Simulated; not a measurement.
`CN([SiH2]O)[SiH2]F` + BH₃ → `B[SiH2]O` + `CN[SiH2]F`  (formal exchange of groups at the Si–N bond)

Calculated with an electronic-structure code (gas phase, PBE0-D4/def2-TZVP geometries, no zero-point term in ΔE). CCSD(T)/CBS is the MP2 limit (def2-TZVPP, def2-QZVPP) plus CCSD(T) − MP2 in def2-TZVPP, frozen cores. This one scheme is used for every species. Functionals use def2-TZVPP. B3LYP here is the variant with VWN-RPA as its local correlation; programs differ in this. HSE06 is defined as in plane-wave codes. Each species was taken in one conformer, which may not be the lowest.

`CN([SiH2]O)[SiH2]F`:

Cartesian coordinates in Å:
```
C 0.607 -0.860 -1.189
N 0.197 0.133 -0.190
Si -1.501 0.388 -0.003
O -2.316 -0.946 0.509
Si 1.399 0.819 0.809
F 1.878 -0.192 1.959
H -0.015 -0.780 -2.086
H 0.521 -1.883 -0.811
H 1.644 -0.697 -1.492
H -2.100 0.668 -1.328
H -1.647 1.517 0.948
H -2.125 -1.275 1.389
H 2.607 1.097 -0.002
H 0.851 2.012 1.489
```

BH₃:

Cartesian coordinates in Å:
```
B 0.000 0.000 0.000
H -0.825 0.684 -0.525
H 1.147 0.102 -0.313
H -0.322 -0.787 0.838
```

`B[SiH2]O`:

Z-matrix (Å, degrees):
```
Si
O 1 1.655
B 1 2.005 2 116.3
H 1 1.500 2 111.2 3 -120.2
H 1 1.486 2 105.1 3 123.8
H 2 0.958 1 117.3 3 44.7
H 3 1.197 1 119.0 2 169.2
H 3 1.197 1 124.0 2 -13.6
```

`CN[SiH2]F`:

Cartesian coordinates in Å:
```
C 0.087 1.404 0.057
N 0.491 0.052 0.383
Si -0.198 -1.359 -0.250
F -1.625 -1.750 0.375
H -0.588 1.839 0.803
H 0.955 2.062 -0.045
H -0.437 1.406 -0.901
H 1.057 -0.016 1.213
H 0.709 -2.487 0.059
H -0.452 -1.152 -1.694
```

Question: Is it downhill or uphill in electronic energy at CCSD(T)/CBS, and by how much? (Best estimate.)

Answer: the program gave: Uphill: ΔE = +1.01 eV.

Question: What do these levels give: HSE06-D4, BHLYP-D4, BLYP, PBE0, B3LYP, BHLYP? (Best estimate.)

Answer: the program gave: HSE06-D4 0.87, BHLYP-D4 1.05, BLYP 0.78, PBE0 0.80, B3LYP 0.85, BHLYP 0.94 eV.

Largest T1 diagnostic among the species: 0.012.

From r2SCAN to r2SCAN0 (25 % exact exchange), in def2-TZVPP and without D4, ΔE moves by +0.03 eV. At CCSD(T), def2-SVP lies −0.05 eV from the extrapolated value and def2-TZVPP +0.01 eV.

Wall times of runs on species here (4 to 14 atoms): HSE06-D4/def2-TZVPP single point, 0.45 s on 2 threads; BHLYP-D4/def2-TZVPP single point (4 runs), 0.4 to 5 s each on 2 threads, plus one NVIDIA H100 GPU for one of the runs; MP2/def2-QZVPP single point (3 runs), 7 to 23 s each on 2 threads, plus one NVIDIA H100 GPU for one of the runs; PBE0-D4/def2-TZVP vibrational analysis (4 runs), 3.5 s to 3.2 min each on 2 threads, plus one NVIDIA H100 GPU for one of the runs. They ran on AMD EPYC 7R13 or Arm Neoverse V2 (where recorded). Some hosts and some GPUs were shared, and the program was a development build.
